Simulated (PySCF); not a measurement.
AlH₆NO₃, neutral, multiplicity 1.

```xyz
11

Al     0.0000     0.0000     0.2435
O     -0.5327     1.6273     0.5119
H     -1.2525     1.8208     1.1181
O      1.6757    -0.3523     0.5119
H      2.2030     0.1743     1.1181
O     -1.1430    -1.2750     0.5119
H     -0.9506    -1.9950     1.1181
N      0.0000     0.0000    -1.7769
H      0.9425    -0.1915    -2.1225
H     -0.3054     0.9120    -2.1225
H     -0.6371    -0.7204    -2.1225
```

The structure is a stationary point at B3LYP-D3(BJ)/def2-SVP. The structure was generated by enumeration; whether it is a known compound was not checked. One conformer was computed; it need not be the lowest.

The numbers are results of PBE/pcSseg-1 in PySCF, not measurements. Non-relativistic, no solvent.

Question: Give the absolute GIAO shielding of each atom: isotropic value and principal components (ppm). (The exact figures need the calculation; the answer reports its results.)

Answer: 
```csv
atom,σ(iso),σ11,σ22,σ33,span
Al1,471.1,411.7,500.8,500.8,89.1
O2,315.6,294.0,301.6,351.0,57.0
H3,30.9,23.2,24.6,44.9,21.7
O4,315.6,294.0,301.6,351.0,57.0
H5,30.9,23.2,24.6,44.9,21.7
O6,315.6,294.0,301.6,351.0,57.0
H7,30.9,23.2,24.6,44.9,21.7
N8,227.9,227.4,228.2,228.2,0.7
H9,29.4,23.2,26.4,38.6,15.4
H10,29.4,23.2,26.4,38.6,15.4
H11,29.4,23.2,26.4,38.6,15.4
```
